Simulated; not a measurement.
Reactions of `B[CH2][AlH2]`.

Program: an electronic-structure code. Geometries: PBE0-D4/def2-TZVP. ΔE: electronic, gas phase. CCSD(T)/CBS adds triple-zeta CCSD(T) − MP2 to the extrapolated MP2 energy (def2 sets, frozen cores). This one scheme is used for every species. Double bonds are as drawn, so ΔE can hold a change between cis and trans. Functionals use def2-TZVPP. def2 core potentials past Kr. For Br, Ge, I outer-core shells are correlated without core-valence functions, which leaves a few kJ/mol of doubt a bond. Scalar relativity is left out up to krypton. One conformer a species, not always the lowest. Close contacts that the SMILES don't draw, and that count in the energies: Al···I 2.94 Å in `C=C(I)[CH2][AlH2]`; O···B 1.68 Å in `BCO`.

```json
{"reaction": "`B[CH2][AlH2]` + `N[Si]1(Cl)CO1` → `[AlH2][NH][Si]1(Cl)CO1` + `BC`", "r2SCAN-D4 (kJ/mol)": "-68", "ωB97M-V (kJ/mol)": "-70", "HF/CBS(def2) (kJ/mol)": "-84", "CCSD/CBS(def2) (kJ/mol)": "-73", "CCSD(T)/CBS(def2) (kJ/mol)": "-72"}
{"reaction": "`B[CH2][AlH2]` + `C=C[SiH](C)S` → `B[CH2][AlH][CH3]` + `C=C[SiH2]S`", "r2SCAN-D4 (kJ/mol)": "-1", "ωB97M-V (kJ/mol)": "1", "HF/CBS(def2) (kJ/mol)": "3", "CCSD/CBS(def2) (kJ/mol)": "1", "CCSD(T)/CBS(def2) (kJ/mol)": "1"}
{"reaction": "`B[CH2][AlH2]` + `C=CI` → `C=C(I)[CH2][AlH2]` + BH₃", "r2SCAN-D4 (kJ/mol)": "59", "ωB97M-V (kJ/mol)": "61", "HF/CBS(def2) (kJ/mol)": "73", "CCSD/CBS(def2) (kJ/mol)": "60", "CCSD(T)/CBS(def2) (kJ/mol)": "56"}
{"reaction": "`B[CH2][AlH2]` + `F[SiH2]O[SiH2]Cl` → `B[SiH2]O[SiH2]F` + `[AlH2][CH2]Cl`", "r2SCAN-D4 (kJ/mol)": "258", "ωB97M-V (kJ/mol)": "257", "HF/CBS(def2) (kJ/mol)": "247", "CCSD/CBS(def2) (kJ/mol)": "251", "CCSD(T)/CBS(def2) (kJ/mol)": "253"}
{"reaction": "`B[CH2][AlH2]` + `CC/C=C/[SiH3]` → `B/C=C/CC` + `[AlH2][CH2][SiH3]`", "r2SCAN-D4 (kJ/mol)": "1", "ωB97M-V (kJ/mol)": "1", "HF/CBS(def2) (kJ/mol)": "-9", "CCSD/CBS(def2) (kJ/mol)": "0", "CCSD(T)/CBS(def2) (kJ/mol)": "1"}
{"reaction": "`B[CH2][AlH2]` + `OB1CC1Br` → `B[CH2][AlH][OH]` + `BrC1BC1`", "r2SCAN-D4 (kJ/mol)": "-19", "ωB97M-V (kJ/mol)": "-16", "HF/CBS(def2) (kJ/mol)": "-18", "CCSD/CBS(def2) (kJ/mol)": "-22", "CCSD(T)/CBS(def2) (kJ/mol)": "-21"}
{"reaction": "`B[CH2][AlH2]` + `N[SiH2]NCO` → `N[SiH2]N[CH2][AlH2]` + `BCO`", "r2SCAN-D4 (kJ/mol)": "102", "ωB97M-V (kJ/mol)": "99", "HF/CBS(def2) (kJ/mol)": "125", "CCSD/CBS(def2) (kJ/mol)": "105", "CCSD(T)/CBS(def2) (kJ/mol)": "102"}
{"reaction": "`B[CH2][AlH2]` + `NC[SiH2]N` → `NC[SiH2][NH][AlH2]` + `BC`", "r2SCAN-D4 (kJ/mol)": "-67", "ωB97M-V (kJ/mol)": "-68", "HF/CBS(def2) (kJ/mol)": "-86", "CCSD/CBS(def2) (kJ/mol)": "-73", "CCSD(T)/CBS(def2) (kJ/mol)": "-70"}
{"reaction": "`B[CH2][AlH2]` + `CB(C)N[SiH3]` → `C[B](C)[AlH2]` + `BCN[SiH3]`", "r2SCAN-D4 (kJ/mol)": "294", "ωB97M-V (kJ/mol)": "294", "HF/CBS(def2) (kJ/mol)": "277", "CCSD/CBS(def2) (kJ/mol)": "290", "CCSD(T)/CBS(def2) (kJ/mol)": "293"}
{"reaction": "`B[CH2][AlH2]` + `C[B](Cl)[GeH3]` → `C[B]([AlH2])[GeH3]` + `BCCl`", "r2SCAN-D4 (kJ/mol)": "240", "ωB97M-V (kJ/mol)": "240", "HF/CBS(def2) (kJ/mol)": "222", "CCSD/CBS(def2) (kJ/mol)": "232", "CCSD(T)/CBS(def2) (kJ/mol)": "235"}
```

Largest T1 diagnostic: 0.013, for `B[CH2][AlH][OH]`.

Wall times of runs on species here (4 to 15 atoms): PBE0-D4/def2-TZVPP single point (30 runs), 0.45 to 7 s each; r2SCAN-D4/def2-TZVPP single point (30 runs), 0.9 to 11 s each; B97M-V/def2-TZVPP single point (19 runs), 1.1 to 19 s each; PBE0-D4/def2-TZVP relaxation (30 runs), 2 s to 3.1 min each; PBE0-D4/def2-TZVP vibrational analysis (19 runs), 3.5 s to 6.3 min each; CCSD(T)/def2-TZVPP single point (30 runs), 0.85 s to 20 min each. They ran on 2 to 4 threads of various AMD EPYC, Arm Neoverse and Intel Xeon processors (where recorded). Some hosts were shared with other jobs. The program was a development build.
